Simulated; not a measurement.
Reaction (ligand exchange at a Zn–C bond): `Cl[CH2][ZnH]` + `N=CO` → `O/C=[N]/[ZnH]` + `CCl`

Calculated with an electronic-structure code (gas phase, PBE0-D4/def2-TZVP geometries, no zero-point term in ΔE). CBS: MP2 limit from def2 TZ/QZ plus the TZ coupled-cluster correction, frozen cores. This one scheme is used for every species. DFT in def2-TZVPP. Scalar relativity is left out up to krypton. Each species was taken in one conformer, which may not be the lowest.

`Cl[CH2][ZnH]`:

```xyz
6

Cl    1.218    0.625   -1.410
C     0.540    0.360    0.242
Zn   -1.091   -0.684   -0.028
H     1.314   -0.146    0.819
H     0.382    1.347    0.676
H    -2.362   -1.503   -0.299
```

`N=CO`:

Cartesian coordinates in Å:
```
N 0.379 0.056 -0.964
C -0.029 0.221 0.215
O -0.542 -0.779 0.937
H 0.735 0.921 -1.356
H -0.027 1.148 0.793
H -0.517 -1.567 0.375
```

`O/C=[N]/[ZnH]`:

```xyz
7

O     1.065    1.225   -1.289
C     0.718    0.273   -0.398
N    -0.450    0.108    0.012
Zn   -1.215   -1.055    1.179
H     0.247    1.698   -1.502
H     1.622   -0.288   -0.129
H    -1.986   -1.961    2.128
```

`CCl`:

Z-matrix (Å, degrees):
```
C
Cl 1 1.773
H 1 1.088 2 108.6
H 1 1.087 2 108.7 3 -120.0
H 1 1.088 2 108.7 3 120.0
```

```csv
level,ΔE (kcal/mol)
BLYP-D4,-12.1
PBE-QIDH,-12.0
```

**Question.** What does CCSD(T)/CBS give? (An estimate is asked.)

**Answer.** The calculation gave: -11.4 kcal/mol. The listed levels differ from it by -0.7, -0.6 kcal/mol.

Largest T1 diagnostic among the species: 0.017.

Leaving LDA and LC-ωPBE aside and taking each functional with its dispersion term where it has one, the values, not all of them listed here, spread over 1.9 kcal/mol, from B2PLYP to ωB97M-V. At CCSD(T), def2-SVP lies −0.8 kcal/mol from the extrapolated value and def2-TZVPP −0.5 kcal/mol.

Wall times of runs on species here (5 to 7 atoms): CCSD(T)/def2-SVP single point (2 runs), 0.45 to 0.55 s each; PBE0-D4/def2-TZVPP single point (4 runs), 0.85 to 2.5 s each; LC-wPBE/def2-TZVPP single point (3 runs), 0.9 to 2.2 s each; CCSD(T)/def2-TZVPP single point (2 runs), 3 to 8 s each; wB97M-V/def2-TZVPP single point (4 runs), 3.4 to 10 s each; PBE0-D4/def2-TZVP vibrational analysis (4 runs), 16 to 69 s each. They ran on 2 threads of Arm Neoverse V2 or Intel Xeon 6975P-C (where recorded). Some hosts were shared, so the times are rough. The program was a development build.
